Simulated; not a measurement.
```yaml
crystal:
  periodic: [false, false, false]
  atoms:
    - {symbol: F, position_ang: [-0.391308, -0.931557, 0.660554]}
    - {symbol: C, position_ang: [0.207830, -0.304864, 0.271581]}
    - {symbol: F, position_ang: [0.617852, 0.043392, 0.970998]}
    - {symbol: F, position_ang: [0.725007, -0.888027, -0.204518]}
    - {symbol: B, position_ang: [-0.236351, 0.423858, -0.313068]}
    - {symbol: Cl, position_ang: [-1.038662, 1.011362, 0.158316]}
    - {symbol: Cl, position_ang: [-0.060514, 0.473256, -1.550130]}
basis:
  gaussian: {orbitals: def2-SVPD}
magnetization: {spin_polarized: true, initial_magnetization: 0}
hamiltonian: {xc: {name: BHLYP}, dispersion: d4}
accuracy: high
scf: {lower_state_search: light}
```

```sh
$ dft run in.yaml --threads 4 --pin off --events-out ev --progress --plain --max-ram 10444MiB
```

Output, abridged:

```
Functional definition: BHLYP
3037 factors; integrals over basis functions are off by at most 3.6e-9 eV
mean field evaluation 1: about -34793.4690 eV, gradient 5.8e1 eV
mean field evaluation 2: about -34790.2498 eV, gradient 6.5e1 eV
mean field evaluation 4: about -34804.5594 eV, gradient 1.4e0 eV
mean field evaluation 8: about -34806.3654 eV, gradient 3.3e-1 eV
mean field evaluation 16: about -34806.3660 eV, gradient 4.0e-5 eV
mean field -34806.36596041 eV, -1279.1103564430 hartree, gradient 4.3e-8 eV, S^2 0.000000; 0 other end points of the search recorded, 0 dependent functions left out
reference -34806.36598297 eV, -1279.1103572719 hartree; 36, 36 occupied and 127, 127 virtual orbitals, 3037 factors
Total energy: -34806.66030822 eV, -1279.1211735254 hartree
```

In this input the geometry is squeezed to about two thirds of its size. The run converged. The result belongs to that input, not to the molecule as meant.
